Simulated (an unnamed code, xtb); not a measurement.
**Two structures of CKLiO2**

Structure I is a singlet given by its coordinates and structure II is a singlet given by its coordinates. Both are isolated molecules in the gas phase, relaxed with PBE0-D3(BJ)/def2-SVP.

I (Å):

```yaml
atoms:
  - { symbol: C, position_ang: [0.1209, 0.1420, -0.5365] }
  - { symbol: K, position_ang: [1.9817, -1.9085, -1.2660] }
  - { symbol: Li, position_ang: [0.2958, 1.1626, 1.0734] }
  - { symbol: O, position_ang: [-0.0311, -0.4960, -1.5913] }
  - { symbol: O, position_ang: [1.1579, -0.1236, 0.2710] }
```

Close contacts (Å): C1–K2 2.86, C1–Li3 1.91, C1–O4 1.24, C1–O5 1.34, K2–O4 2.48, K2–O5 2.50, Li3–O5 1.74.

II (Å):

```xyz
5

C     0.0802   -0.3049    0.5862
K    -0.3787    1.0350   -1.7198
Li    0.3790   -2.2039    0.1370
O    -0.1288    0.9158    0.6963
O     0.3177   -1.1427    1.5058
```

Close contacts (Å): C1–K2 2.71, C1–Li3 1.97, C1–O4 1.24, C1–O5 1.27, K2–Li3 3.81, K2–O4 2.43, Li3–O5 1.73.

Energies in hartree; the thermal terms are from PBE0-D3(BJ)/def2-SVP harmonic frequencies (ideal gas, rigid rotor, one conformer each, 200 K, 1 atm) and include the zero-point energy:

|  | I | II |
| --- | --- | --- |
| E, CCSD(T)/def2-TZVPP | −795.204905 | −795.194033 |
| zero-point energy | 0.012575 | 0.013011 |
| H(200 K) − E | 0.016285 | 0.016739 |
| G(200 K) − E | −0.005472 | −0.005125 |

Task: Work out ΔE, ΔE₀, ΔH and ΔG for I → II in kcal/mol (1 Eh = 627.51 kcal/mol) and the equilibrium ratio [II]/[I].

Result: 1. ΔE = −795.194033 − (−795.204905) = +0.010872 Eh = +6.82 kcal/mol.
2. ΔE₀ = ΔE + ΔZPE = +0.010872 + (+0.000436) Eh = +7.10 kcal/mol.
3. ΔH = ΔE + (+0.000454) Eh = +7.11 kcal/mol.
4. ΔG = ΔE + (+0.000347) Eh = +7.04 kcal/mol, so ΔS = (ΔH − ΔG)/T = +1.4 J/(mol K).
5. kT = 0.6334 mEh, so K = [II]/[I] = exp(−ΔG/kT) = exp(−17.71) ≈ 2.0 × 10^−8.

Structure I is favoured at this temperature. An error of 1 kcal/mol in ΔG would change K by a factor of 12. Large T1 diagnostics make the coupled-cluster value less sure. Mirror images and further conformers aren't counted.

Other levels gave ΔE = +5.1 (PBE0-D3(BJ)/def2-SVP); +9.0 (HF/def2-TZVPP); +6.4 (MP2/def2-TZVPP) kcal/mol. The correlated steps freeze 8 core orbitals; the last core shell of K and Li is correlated, in a basis made for valence electrons. Programs: unnamed code.

Hardware: one thread of Arm Neoverse V1. The unnamed code was a development build.
